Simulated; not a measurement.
Reaction (cleavage of the Si–B bond): `CNB[SiH3]` + `OC(O)=S` → `OC(=S)O[SiH3]` + `BNC`

Computed with an electronic-structure code on PBE0-D4/def2-TZVP structures; ΔE is electronic, products minus reactants. CCSD(T)/CBS is the MP2 limit (def2-TZVPP, def2-QZVPP) plus CCSD(T) − MP2 in def2-TZVPP, frozen cores. DFT in def2-TZVPP. B3LYP here is the variant with VWN-RPA as its local correlation; programs differ in this. One conformer a species, not always the lowest.

```json
{"level": "PBE-D4", "ΔE (kJ/mol)": "-88.2", "difference from CCSD(T)/CBS": "21.2"}
{"level": "r2SCAN-D4", "ΔE (kJ/mol)": "-102.4", "difference from CCSD(T)/CBS": "7.0"}
{"level": "PBE0-D4", "ΔE (kJ/mol)": "-94.9", "difference from CCSD(T)/CBS": "14.5"}
{"level": "B3LYP-D4", "ΔE (kJ/mol)": "-108.3", "difference from CCSD(T)/CBS": "1.1"}
{"level": "ωB97X-V", "ΔE (kJ/mol)": "-106.5", "difference from CCSD(T)/CBS": "2.9"}
{"level": "ωB97M-V", "ΔE (kJ/mol)": "-110.5", "difference from CCSD(T)/CBS": "-1.1"}
{"level": "B2PLYP", "ΔE (kJ/mol)": "-110.7", "difference from CCSD(T)/CBS": "-1.3"}
{"level": "PBE", "ΔE (kJ/mol)": "-85.9", "difference from CCSD(T)/CBS": "23.5"}
{"level": "r2SCAN", "ΔE (kJ/mol)": "-102.1", "difference from CCSD(T)/CBS": "7.3"}
{"level": "PBE0", "ΔE (kJ/mol)": "-93.1", "difference from CCSD(T)/CBS": "16.3"}
{"level": "B3LYP", "ΔE (kJ/mol)": "-104.4", "difference from CCSD(T)/CBS": "5.0"}
{"level": "HF/def2-TZVPP", "ΔE (kJ/mol)": "-125.2", "difference from CCSD(T)/CBS": "-15.8"}
{"level": "MP2/def2-TZVPP", "ΔE (kJ/mol)": "-116.7", "difference from CCSD(T)/CBS": "-7.3"}
{"level": "SCS-MP2/def2-TZVPP", "ΔE (kJ/mol)": "-118.0", "difference from CCSD(T)/CBS": "-8.6"}
{"level": "CCSD/def2-TZVPP", "ΔE (kJ/mol)": "-109.3", "difference from CCSD(T)/CBS": "0.1"}
{"level": "CCSD(T)/def2-TZVPP", "ΔE (kJ/mol)": "-107.8", "difference from CCSD(T)/CBS": "1.6"}
{"level": "HF/def2-QZVPP", "ΔE (kJ/mol)": "-126.6", "difference from CCSD(T)/CBS": "-17.2"}
{"level": "MP2/def2-QZVPP", "ΔE (kJ/mol)": "-118.2", "difference from CCSD(T)/CBS": "-8.8"}
{"level": "SCS-MP2/def2-QZVPP", "ΔE (kJ/mol)": "-119.1", "difference from CCSD(T)/CBS": "-9.7"}
{"level": "HF/CBS(def2)", "ΔE (kJ/mol)": "-126.8", "difference from CCSD(T)/CBS": "-17.4"}
{"level": "MP2/CBS(def2)", "ΔE (kJ/mol)": "-118.3", "difference from CCSD(T)/CBS": "-8.9"}
{"level": "CCSD/CBS(def2)", "ΔE (kJ/mol)": "-110.9", "difference from CCSD(T)/CBS": "-1.5"}
{"level": "CCSD(T)/CBS", "ΔE (kJ/mol)": "-109.4", "difference from CCSD(T)/CBS": "0"}
```

Largest T1 diagnostic among the species: 0.016.

From PBE to PBE0 (25 % exact exchange), in def2-TZVPP and without D4, ΔE moves by −7.1 kJ/mol. The D4 term adds −3.8 kJ/mol with B3LYP and −1.9 kJ/mol with PBE0; it sums over pairs of atoms, weighted by their polarisabilities, and B3LYP, whose exchange is more repulsive, gets the larger term. In def2-TZVPP, CCSD(T) changes the Hartree–Fock value by +17.4 kJ/mol (the triples alone add +1.5 kJ/mol) and MP2 changes it by +8.4 kJ/mol.

CCSD(T)/CBS has its own doubt, a few kJ/mol and more with outer-core shells, so smaller differences from it don't rank the levels.

Wall times of runs on species here (6 to 12 atoms): PBE-D4/def2-TZVPP single point (4 runs), 0.9 to 4.1 s each; B97M-V/def2-TZVPP single point (3 runs), 2.5 to 15 s each; r2SCAN-D4/def2-TZVPP single point (4 runs), 1.5 to 7 s each; wB97M-V/def2-TZVPP single point (4 runs), 3 to 18 s each; PBE0-D4/def2-TZVP relaxation (4 runs), 4.7 to 38 s each; CCSD(T)/def2-TZVPP single point (4 runs), 10 s to 9.9 min each. They ran on 2 to 4 threads of various Arm Neoverse and Intel Xeon processors. The hosts were shared, and the program was a development build.
